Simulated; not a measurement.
Reaction (ligand exchange at the Si–C bond): `N[Si@H](Cl)/C=C\[Si@@H](N)Cl` + HCl → `N[SiH](Cl)Cl` + `C=C[SiH](N)Cl`

Isolated molecules relaxed with PBE0-D4/def2-TZVP; ΔE leaves out vibrations. CBS: MP2 limit from def2 TZ/QZ plus the TZ coupled-cluster correction, frozen cores. This one scheme is used for every species. Functionals use def2-TZVPP. Each species was taken in one conformer, which may not be the lowest.

```json
{"level": "PBE-D4", "ΔE (kcal/mol)": "-21.3"}
{"level": "B97M-V", "ΔE (kcal/mol)": "-24.4"}
{"level": "r2SCAN0-D4", "ΔE (kcal/mol)": "-24.4"}
{"level": "PBE-QIDH", "ΔE (kcal/mol)": "-24.7"}
{"level": "r2SCANh", "ΔE (kcal/mol)": "-25.1"}
{"level": "SCS-MP2/def2-TZVPP", "ΔE (kcal/mol)": "-23.9"}
{"level": "CCSD(T)/def2-TZVPP", "ΔE (kcal/mol)": "-22.4"}
{"level": "CCSD/CBS(def2)", "ΔE (kcal/mol)": "-24.8"}
```

Q: What does CCSD(T)/CBS give? (Best estimate.)

A: the program gave: -23.7 kcal/mol. The listed levels differ from it by 2.4, -0.7, -0.7, -1.0, -1.4, -0.2, 1.3, -1.1 kcal/mol.

Largest T1 diagnostic among the species: 0.011.

Leaving LDA and LC-ωPBE aside and taking each functional with its dispersion term where it has one, the values, not all of them listed here, spread over 5.0 kcal/mol, from B2PLYP to revPBE-D4. LDA lies +3.4 kcal/mol from PBE without D4. In def2-TZVPP, CCSD(T) changes the Hartree–Fock value by +7.6 kcal/mol (the triples alone add +1.1 kcal/mol) and MP2 changes it by +6.6 kcal/mol. The D4 term adds +4.3 kcal/mol with B3LYP and +2.7 kcal/mol with PBE0; it sums over pairs of atoms, weighted by their polarisabilities, and B3LYP, whose exchange is more repulsive, gets the larger term.

B3LYP here is the variant with VWN-RPA as its local correlation; programs differ in this.

CCSD(T)/CBS has its own doubt, a few kJ/mol and more with outer-core shells, so smaller differences from it don't rank the levels.

Wall times of runs on species here (2 to 16 atoms): revPBE-D4/def2-TZVPP single point (4 runs), 0.2 to 29 s each on 2 to 4 threads, plus one NVIDIA H100 GPU for one of the runs; PBE0-D4/def2-TZVP vibrational analysis (4 runs), 1.5 s to 3.2 min each on 2 to 4 threads, plus one NVIDIA H100 GPU for one of the runs. The processor was AMD EPYC 7R13 (where recorded). Some hosts and some GPUs were shared with other jobs. The program was a development build.
